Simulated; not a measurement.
A made-up structure of C2H4BO (charge +1), closed shell:

```xyz
8
angstrom
B 0.2240 -0.7701 0.4465
C 0.3065 0.4618 0.7164
C -0.4724 1.0620 -0.5313
O -0.0026 -1.9380 0.1517
H -0.8651 0.4152 -1.2737
H -0.5589 2.1183 -0.5477
H 0.7641 0.9943 1.5406
H 0.6621 -2.3913 -0.4107
```

It is relaxed with PBE-D4/def2-SVP and then PBE0-D4/def2-TZVP. Atoms count as bonded within 1.22 times the sum of their covalent radii (H–H: 0.88 Å). The end point is not checked to be a true minimum.

Q: Does its bonding change? (Judge from chemistry; the calculation decides.)

A: Computed: No: no bond forms or breaks.

Where it ends: The first stage lowers the energy by 2.30 eV in 10 steps. It ends as C₂H₄BO ([CH2][CH][B][OH]), total charge +1:
B1  (0.237, -0.936, 0.315)
C2  (0.174, 0.525, 0.470)
C3  (-0.474, 1.265, -0.447)
O4  (0.205, -2.181, 0.222)
H5  (-0.958, 0.832, -1.316)
H6  (-0.539, 2.343, -0.343)
H7  (0.649, 0.984, 1.334)
H8  (0.763, -2.880, -0.143)
(Å)

Labels in which every atom is bracketed show which atoms are joined, not bond orders.

For scale, one of the runs: PBE0-D4/def2-TZVP relaxation, 148 basis functions, launched by `dft run in.yaml --threads 2 --pin off --events-out ev --progress --plain --max-ram 4352MiB`. The run took about 22 s on 2 CPU threads of an Intel Xeon (shared host).
